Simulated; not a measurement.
`CBO[SiH2]C` + `[CH3][GeH2][F]` → `C[SiH2][GeH2][F]` + `CBOC`  (redistribution)

Isolated molecules relaxed with PBE0-D4/def2-TZVP; ΔE leaves out vibrations. CCSD(T)/CBS adds triple-zeta CCSD(T) − MP2 to the extrapolated MP2 energy (def2 sets, frozen cores). Functionals use def2-TZVPP. For Ge outer-core shells are correlated without core-valence functions, which leaves a few kJ/mol of doubt a bond. Scalar relativity is left out up to krypton. One conformer a species, not always the lowest.

CCSD(T)/CBS gives +169.9 kJ/mol.

Another level gave +167.2 kJ/mol. Which?
A. B2PLYP/def2-TZVPP
B. RPA@PBE/def2-TZVPP
C. LDA (SPW92)/def2-TZVPP
D. PBE0-D4/def2-TZVPP

A. B2PLYP 167.2, PBE0-D4 150.6, RPA@PBE/def2-TZVPP 160.9, LDA (SPW92) 142.2 kJ/mol.

What do rigid-rotor, harmonic-oscillator terms from PBE0-D4/def2-TZVP frequencies (298.15 K, 1 bar) make of the CCSD(T)/CBS value? (Best estimate.)

The calculation gave: ΔZPE = +4.0 kJ/mol, ΔH = +173.9 kJ/mol, ΔS = -3 J/(mol·K), ΔG = +174.8 kJ/mol. Modes under 50 cm⁻¹ make the entropy rough.

Largest T1 diagnostic among the species: 0.012.

From PBE to PBE0 (25 % exact exchange), in def2-TZVPP and without D4, ΔE moves by +10.7 kJ/mol. At CCSD(T), def2-SVP lies −24.1 kJ/mol from the extrapolated value and def2-TZVPP −1.7 kJ/mol.

CCSD(T)/CBS has its own doubt, a few kJ/mol and more with outer-core shells, so smaller differences from it don't rank the levels.

Wall times of runs on species here (8 to 14 atoms): PBE0-D4/def2-TZVPP single point (4 runs), 2.1 to 3.6 s each; CCSD(T)/def2-TZVPP single point (4 runs), 52 s to 3 min each. They ran on 2 to 4 threads of Arm Neoverse V2 or Intel Xeon Platinum 8259CL (where recorded). Some hosts were shared, so the times are rough. The program was a development build.
